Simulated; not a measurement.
Fe+, 25 electrons, occupied as [Ar] 3d6 4s1. Calculated with a radial shooting solver on a logarithmic mesh with Libxc functionals: scalar-relativistic Kohn-Sham, r2SCAN, spin-polarised, spherical densities, finite nucleus; open shells are filled with parallel spins first; meta-GGA in the generalised Kohn-Sham scheme; Fermi nuclear charge, rms radius 3.7377 fm.

X-ray form factor f0, the Fourier transform of the density (f0(0) = 25):

sin(theta)/lambda (1/angstrom),f0 (electrons)
0.05,24.556
0.1,23.379
0.15,21.794
0.2,20.076
0.25,18.374
0.3,16.750
0.4,13.848
0.5,11.515
0.6,9.768
0.8,7.652
1,6.543
1.25,5.590
1.5,4.719
2,3.191

The calculation behind this took 0.24 s of wall time on one thread (processor not recorded).
